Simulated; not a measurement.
Lr, 103 electrons, occupied as [Rn] 5f14 7s1.5 7p1.5 (fractional occupations, a model configuration).

All-electron calculation, scalar-relativistic Kohn-Sham, PBEsol, spin-polarised, spherical densities, point nucleus; open shells are filled with parallel spins first (spin-orbit coupling, left out, can overturn this in heavy ions). Program: a radial shooting solver on a logarithmic mesh with Libxc functionals.

Energy parts (Ry):
part                        energy
total                  -75081.0612
kinetic                 94067.1918
electron-nucleus      -195416.0575
Hartree                 27416.1528
exchange-correlation    -1148.3483

Orbitals (lengths in bohr, moments of r in powers of bohr; r(max) is where P^2 peaks):
| orbital | occ. | eigenvalue (Ry) | r(max) | <1/r> | <r^4> | <r> |
|---|---|---|---|---|---|---|
| 1s up | 1 | -11341.28 | 0.006454 | 154.8 | 1.032e-07 | 0.01138 |
| 1s down | 1 | -11341.28 | 0.006454 | 154.8 | 1.032e-07 | 0.01138 |
| 2s up | 1 | -2219.231 | 0.04003 | 36.46 | 0.00001331 | 0.04777 |
| 2s down | 1 | -2219.231 | 0.04003 | 36.46 | 0.00001331 | 0.04777 |
| 2p up | 3 | -1751.253 | 0.03567 | 27.98 | 0.00001404 | 0.04634 |
| 2p down | 3 | -1751.253 | 0.03567 | 27.98 | 0.00001404 | 0.04634 |
| 3s up | 1 | -579.7653 | 0.1145 | 13.22 | 0.0004696 | 0.1238 |
| 3s down | 1 | -579.7650 | 0.1145 | 13.22 | 0.0004696 | 0.1238 |
| 3p up | 3 | -453.2929 | 0.1206 | 10.89 | 0.0006263 | 0.1312 |
| 3p down | 3 | -453.2926 | 0.1206 | 10.89 | 0.0006263 | 0.1312 |
| 3d up | 5 | -363.8062 | 0.09921 | 9.951 | 0.0004933 | 0.1202 |
| 3d down | 5 | -363.8059 | 0.09921 | 9.951 | 0.0004933 | 0.1202 |
| 4s up | 1 | -157.1593 | 0.2539 | 5.787 | 0.009000 | 0.2654 |
| 4s down | 1 | -157.1588 | 0.2539 | 5.787 | 0.009000 | 0.2654 |
| 4p up | 3 | -116.1413 | 0.2778 | 4.887 | 0.01352 | 0.2918 |
| 4p down | 3 | -116.1407 | 0.2778 | 4.887 | 0.01352 | 0.2918 |
| 4d up | 5 | -82.04197 | 0.2802 | 4.401 | 0.01652 | 0.3013 |
| 4d down | 5 | -82.04139 | 0.2802 | 4.401 | 0.01652 | 0.3013 |
| 4f up | 7 | -48.22064 | 0.2384 | 4.059 | 0.01621 | 0.2898 |
| 4f down | 7 | -48.22012 | 0.2384 | 4.059 | 0.01621 | 0.2898 |
| 5s up | 1 | -36.97845 | 0.5131 | 2.697 | 0.1418 | 0.5342 |
| 5s down | 1 | -36.97770 | 0.5131 | 2.697 | 0.1418 | 0.5342 |
| 5p up | 3 | -23.70887 | 0.5788 | 2.261 | 0.2482 | 0.6104 |
| 5p down | 3 | -23.70817 | 0.5788 | 2.261 | 0.2482 | 0.6104 |
| 5d up | 5 | -11.85717 | 0.6430 | 1.903 | 0.4698 | 0.7021 |
| 5d down | 5 | -11.85608 | 0.6430 | 1.903 | 0.4696 | 0.7021 |
| 6s up | 1 | -5.48444 | 1.068 | 1.141 | 3.372 | 1.170 |
| 6s down | 1 | -5.48041 | 1.068 | 1.142 | 3.363 | 1.169 |
| 6p up | 3 | -2.44436 | 1.315 | 0.8611 | 9.913 | 1.502 |
| 6p down | 3 | -2.43625 | 1.315 | 0.8630 | 9.724 | 1.498 |
| 5f up | 7 | -1.11374 | 0.7630 | 1.346 | 3.088 | 0.9906 |
| 5f down | 7 | -1.11042 | 0.7629 | 1.348 | 3.002 | 0.9884 |
| 7s up | 1 | -0.54607 | 2.828 | 0.3782 | 233.0 | 3.302 |
| 7s down | 0.5 | -0.47813 | 2.766 | 0.3872 | 221.0 | 3.244 |
| 7p up | 1.5 | -0.18829 | 4.148 | 0.2521 | 1158 | 4.872 |
| 7p down | 0 | -0.10921 | 4.171 | 0.2465 | 1415 | 5.027 |

The highest occupied level is 7p up at -2.562 eV. The density falls to 0.001 e/bohr^3 at r = 5.45 bohr. Summed over all electrons, <r^2> = 105.9 bohr^2, which gives a Langevin (diamagnetic) susceptibility term of -83.9 x 10^-6 cm^3/mol.

The calculation behind this took 0.53 s of wall time on one thread (processor not recorded).
